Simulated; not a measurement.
Cd(vinyl)2 (C₄H₆Cd) was relaxed with PBE0-D4 (def2-SVP) in these states: charge +1 doublet, neutral singlet. The geometries follow in no particular order.

In the def2 sets Cd takes a core potential; there is no spin–orbit coupling.

A:

Cartesian coordinates in Å:
```
Cd 0.0393 -0.0819 -0.2842
C -1.6673 -1.3860 0.0359
C -1.5475 -2.5393 0.6706
H -2.5614 -0.9537 -0.4336
H -0.6754 -2.8613 1.2512
H -2.3756 -3.2659 0.6097
C 1.7009 1.3140 -0.2842
C 1.5108 2.6167 -0.4029
H 2.6502 0.7652 -0.2164
H 0.5471 3.1318 -0.3192
H 2.3787 3.2603 -0.6269
```

B:

Cartesian coordinates in Å:
```
Cd -0.3350 -0.3197 0.1516
C 0.9880 -1.8877 -0.2760
C 1.7955 -1.9243 -1.3451
H 1.0460 -2.7467 0.4080
H 1.8282 -1.1263 -2.0970
H 2.4785 -2.7646 -1.5319
C -1.6396 1.2652 0.5736
C -1.2582 2.4379 1.0985
H -2.7119 1.1544 0.3564
H -0.2171 2.6662 1.3581
H -1.9744 3.2456 1.3039
```

Question: Judge from the bond lengths which geometry belongs to which state (an estimate).

Answer: A is the charge +1 doublet (Cd1–C2 2.172 Å, Cd1–C7 2.170 Å, C2–C3 1.322 Å); B is the neutral singlet (Cd1–C2 2.096 Å, Cd1–C7 2.096 Å, C2–C3 1.340 Å).

Timing: of two timed runs behind this (PBE0-D4/def2-SVP relaxation; inputs of 11 atoms), the shorter needed 36 s of wall time and the longer 80 s, on 4 threads of Arm Neoverse V1. Launch command: `dft run in.yaml --threads 4 --pin off --events-out ev --progress --plain --max-ram 3916MiB`. The hosts were shared, so the times are rough. The program was a development build.
